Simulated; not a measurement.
Reactions of C2H5NSi, SMILES `[SiH3]C1C=N1`.

Computed with an electronic-structure code on PBE0-D4/def2-TZVP structures; ΔE is electronic, products minus reactants. CBS: MP2 limit from def2 TZ/QZ plus the TZ coupled-cluster correction, frozen cores. This one scheme is used for every species. DFT in def2-TZVPP. One conformer a species, not always the lowest.

| reaction | PBE0-D4 (kcal/mol) | ωB97X-V (kcal/mol) | MP2/CBS(def2) (kcal/mol) | CCSD(T)/CBS(def2) (kcal/mol) |
| --- | --- | --- | --- | --- |
| `[SiH3]C1C=N1` + `O[Si]S` → `[SiH3]O[Si]S` + `C1=NC1` | -24.6 | -26.3 | -26.4 | -26.2 |
| `[SiH3]C1C=N1` + `O[SiH](F)[SiH3]` → `F[SiH]([SiH3])O[SiH3]` + `C1=NC1` | -25.2 | -26.9 | -26.7 | -26.8 |
| `[SiH3]C1C=N1` + `O[SiH2]S` → `O[SiH2]S[SiH3]` + `C1=NC1` | -17.8 | -17.1 | -17.9 | -17.0 |
| `[SiH3]C1C=N1` + `C[SiH2]N` → `C[SiH2]N[SiH3]` + `C1=NC1` | -15.1 | -15.9 | -15.8 | -15.8 |
| `[SiH3]C1C=N1` + `C#COC` → `C#COC[SiH3]` + `C1=NC1` | 2.5 | 2.4 | 3.5 | 2.9 |
| `[SiH3]C1C=N1` + `C=N` → `C=NC1C=N1` + SiH₄ | 2.2 | 2.4 | 3.5 | 3.8 |

Largest T1 diagnostic: 0.015, for `O[Si]S`.

Wall times of runs on species here (5 to 13 atoms): PBE0-D4/def2-TZVPP single point (15 runs), 0.45 to 6 s each; PBE0-D4/def2-TZVP vibrational analysis (13 runs), 9 s to 5 min each. They ran on 2 to 4 threads of various AMD EPYC, Arm Neoverse and Intel Xeon processors (where recorded). Some hosts were shared, and the program was a development build.
